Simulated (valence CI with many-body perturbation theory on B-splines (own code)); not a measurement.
**E1 transitions of Cn CVII**

Calculated by configuration interaction combined with many-body perturbation theory (CI+MBPT): four valence electrons over a frozen Dirac-Fock core [He], a basis of 11 s, 11 p, 10 d, 8 f, 5 g, 2 h functions for each j, with the one-electron correlation potential Σ1 (screened to all orders), the two-electron term Σ2, the three-electron term Σ3, Breit, model QED; selected single and double excitations, second order for the rest, scaled by the run's own slope (own B-spline code, finite nucleus).

No measured spectrum was set against this ion. As an estimate, large intervals hold to a few tenths of a per cent, small ones and those within an open d or f shell to about a per cent. Among the levels kept, up to 1900 cm⁻¹ of a level comes from second order outside the variational space, and about a tenth of that is noise between levels of different J, which matters for small intervals. The start configuration was taken from a lighter ion of the sequence.

Lines 101 to 150 of 589 in falling wavelength, among levels below 355360 × 10³ cm⁻¹, chosen from the strongest by gf and those to the six lowest levels. Wavelengths and rates use the calculated energies. Electric multipoles are in the length gauge, E1 and E2 with the static RPA response of the core. Weak lines are less certain than strong ones. Lines between different terms over intervals too small for the method are left out, as are lines whose strength nearly cancels. The highest levels of a list are the least certain.

Levels are named by their leading jj configuration (3d3/2^4 stands for four electrons in 3d with j = 3/2), which in mixed levels can hold well under half, so a name can repeat and another be missing. Letters in brackets count levels of one name in rising energy.

```csv
λ vac (nm),Upper,Lower,A (s⁻¹),log gf,Branch %
2.510,(2s 2p1/2^2 3d3/2) J=2,(2s^2 2p1/2 3d3/2) J=1,2.18e+10,-1.99,0.0
2.490,(2s 2p1/2^2 4p3/2) J=1,(2s^2 2p1/2 4p3/2) J=2,2.28e+10,-2.20,0.0
2.479,(2s 2p1/2^2 4d3/2) J=2,(2s^2 2p1/2 4d3/2) J=1,3.00e+10,-1.86,0.0
2.472,(2s 2p1/2 2p3/2^2) J=1 [b],(2s^2 2p3/2^2) J=0,2.24e+10,-2.21,0.0
2.467,(2s 2p1/2^2 3d5/2) J=3,(2s^2 2p1/2 3d5/2) J=2,3.79e+10,-1.62,0.0
2.466,(2s 2p1/2^2 3d5/2) J=3,(2s^2 2p1/2 3d5/2) J=3,2.00e+10,-1.89,0.0
2.466,(2s 2p1/2^2 4f5/2) J=3,(2s^2 2p1/2 4f5/2) J=2,2.05e+10,-1.88,0.0
2.464,(2s 2p1/2^2 4f7/2) J=4,(2s^2 2p1/2 4f7/2) J=3,2.51e+10,-1.69,0.0
2.462,(2s 2p1/2^2 4f7/2) J=4,(2s^2 2p1/2 4f7/2) J=4,1.88e+10,-1.81,0.0
2.460,(2s 2p1/2^2 4d5/2) J=3,(2s^2 2p1/2 4d5/2) J=3,2.03e+10,-1.89,0.0
2.459,(2s 2p1/2^2 4f5/2) J=3,(2s^2 2p1/2 4f5/2) J=3,2.00e+10,-1.90,0.0
2.457,(2s 2p1/2^2 4d5/2) J=3,(2s^2 2p1/2 4d5/2) J=2,1.06e+10,-2.17,0.0
2.454,(2s 2p1/2^2 4f5/2) J=2,(2s^2 2p1/2 4f5/2) J=2,1.07e+10,-2.31,0.0
2.451,(2s 2p1/2^2 4f7/2) J=3,(2s^2 2p1/2 4f7/2) J=3,1.14e+10,-2.14,0.0
2.449,(2s 2p1/2^2 4f7/2) J=3,(2s^2 2p1/2 4f7/2) J=4,3.56e+10,-1.65,0.0
2.447,(2s 2p1/2^2 4f5/2) J=2,(2s^2 2p1/2 4f5/2) J=3,3.63e+10,-1.79,0.0
2.444,(2p1/2^2 2p3/2 3s) J=2,(2s 2p1/2 2p3/2 3s) J=1 [c],1.63e+10,-2.14,0.0
2.441,(2s 2p1/2^2 4s) J=1,(2s^2 2p1/2 4s) J=1,2.58e+10,-2.16,0.0
2.426,(2s 2p1/2^2 4p3/2) J=2,(2s^2 2p1/2 4p3/2) J=2,2.28e+10,-2.00,0.0
2.425,(2s 2p1/2^2 4d3/2) J=1,(2s^2 2p1/2 4d3/2) J=2,4.40e+10,-1.93,0.0
2.425,(2s 2p1/2 2p3/2 3s) J=1 [b],(2s^2 2p3/2 3s) J=1,1.43e+10,-2.42,0.0
2.424,(2s 2p1/2^2 4d3/2) J=2,(2s^2 2p1/2 4d3/2) J=2,2.46e+10,-1.97,0.0
2.419,(2s 2p1/2^2 3p3/2) J=2,(2s^2 2p1/2 3p3/2) J=1,1.58e+10,-2.16,0.0
2.418,(2s 2p1/2^2 3s) J=1,(2s^2 2p1/2 3s) J=1,2.97e+10,-2.11,0.0
2.415,(2p1/2^2 2p3/2 3s) J=2,(2s 2p1/2 2p3/2 3s) J=2 [c],2.37e+10,-1.98,0.0
2.415,(2s 2p1/2^2 4d5/2) J=2,(2s^2 2p1/2 4d5/2) J=3,4.23e+10,-1.73,0.0
2.412,(2s 2p1/2^2 4d5/2) J=2,(2s^2 2p1/2 4d5/2) J=2,1.41e+10,-2.21,0.0
2.412,(2s 2p1/2^2 4p1/2) J=0,(2s^2 2p1/2 4p1/2) J=1,6.71e+10,-2.23,0.0
2.403,(2s 2p1/2^2 4p1/2) J=1,(2s^2 2p1/2 4p1/2) J=1,2.85e+10,-2.13,0.0
2.401,(2s 2p1/2^2 3p3/2) J=2,(2s^2 2p1/2 3p3/2) J=2,2.09e+10,-2.04,0.0
2.396,(2s 2p1/2^2 4p3/2) J=2,(2s^2 2p1/2 4p3/2) J=1,4.39e+10,-1.72,0.0
2.385,(2s 2p1/2^2 3d3/2) J=1,(2s^2 2p1/2 3d3/2) J=2,4.44e+10,-1.94,0.0
2.383,(2s 2p1/2^2 3d3/2) J=2,(2s^2 2p1/2 3d3/2) J=2,2.40e+10,-1.99,0.0
2.352,(2s 2p1/2^2 3d5/2) J=2,(2s^2 2p1/2 3d5/2) J=2,8.50e+09,-2.45,0.0
2.352,(2s 2p1/2^2 3d5/2) J=2,(2s^2 2p1/2 3d5/2) J=3,4.47e+10,-1.73,0.0
2.327,(2s 2p1/2^2 4s) J=0,(2s^2 2p1/2 4s) J=1,4.11e+10,-2.48,0.0
2.323,(2s 2p1/2^2 3p3/2) J=1,(2s^2 2p1/2 3p3/2) J=2,4.57e+10,-1.95,0.0
2.323,(2s 2p1/2^2 2p3/2) J=2,(2s^2 2p1/2 2p3/2) J=2,2.71e+10,-1.96,21.4
2.312,(2p1/2^2 2p3/2 3p1/2) J=2,(2s 2p1/2 2p3/2 3p1/2) J=1 [b],7.55e+09,-2.52,0.0
2.309,(2p1/2^2 2p3/2 3p1/2) J=1,(2s 2p1/2 2p3/2 3p1/2) J=0,1.84e+10,-2.35,0.0
2.307,(2s 2p1/2^2 3p1/2) J=1,(2s^2 2p1/2 3p1/2) J=1,3.46e+10,-2.08,0.0
2.304,(2p1/2^2 2p3/2 3p1/2) J=2,(2s 2p1/2 2p3/2 3p1/2) J=2 [c],3.58e+10,-1.85,0.0
2.298,(2p1/2^2 2p3/2 3p1/2) J=1,(2s 2p1/2 2p3/2 3p1/2) J=1 [b],3.63e+10,-2.06,0.0
2.287,(2s 2p1/2^2 2p3/2) J=2,(2s^2 2p1/2 2p3/2) J=1,2.92e+10,-1.94,23.1
2.266,(2s 2p1/2^2 3p1/2) J=0,(2s^2 2p1/2 3p1/2) J=1,8.80e+10,-2.17,0.2
2.247,(2s 2p1/2^2 4p3/2) J=1,(2s^2 2p3/2 3p1/2) J=2,1.38e+10,-2.50,0.0
2.236,(2s 2p1/2 2p3/2 3s) J=2 [c],(2s^2 2p3/2 3s) J=2,8.82e+09,-2.48,0.0
2.215,(2p1/2^2 2p3/2 3s) J=1,(2s 2p1/2 2p3/2 3s) J=1 [b],2.16e+10,-2.32,0.0
2.212,(2s 2p1/2 2p3/2 3s) J=1 [c],(2s^2 2p3/2 3s) J=2,1.89e+10,-2.38,0.0
2.171,(2s 2p1/2 2p3/2 3p1/2) J=1 [c],(2s^2 2p1/2 4p3/2) J=2,1.71e+10,-2.44,0.0
```

(1) How does gf follow from A for the line at 2.304 nm?

Results:

(1) gf = 1.4992 × (2J+1)_upper × A / σ², with σ = 4339986 cm⁻¹ and 2J+1 = 5: gf = 0.0143.

The calculation behind this took 3.1 min (wall time) on one thread of Arm Neoverse N1. The host was shared with other jobs, which can slow a run.
